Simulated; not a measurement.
Results of a calculation; reference values are marked as such.
Sg2+, 104 electrons, occupied as [Rn] 5f14 6d3 7s1. Code: a radial shooting solver on a logarithmic mesh with Libxc functionals. Model: Dirac Kohn-Sham, LDA (Slater exchange, Perdew-Wang correlation), spin-unpolarised, spherical densities, point nucleus; open shells fill j = l - 1/2 first.

Normalised radial functions P(r) = r R(r) (large component), r in bohr:

r	5f7/2
0.002627	0.0000
0.003561	0.0000
0.004865	0.0000
0.006646	0.0001
0.009079	0.0002
0.0124	0.0007
0.01681	0.0021
0.02297	0.0061
0.03137	0.0169
0.04286	0.0439
0.05856	0.1046
0.08	0.2215
0.1084	0.3966
0.1481	0.5863
0.2023	0.6339
0.2764	0.3544
0.3777	-0.2613
0.5159	-0.9051
0.6992	-1.1724
0.9553	-0.9984
1.305	-0.6185
1.783	-0.2873
2.436	-0.0975
3.327	-0.0222
4.51	-0.0031
6.161	-0.0002
8.417	0.0000

5f7/2: eigenvalue -45.031 eV, 1 radial node at r = 0.335 bohr, <r> = 0.877 bohr, 90 % of the charge inside 1.36 bohr.

Run time: the run behind this took 0.23 s of wall time on one thread (processor not recorded).
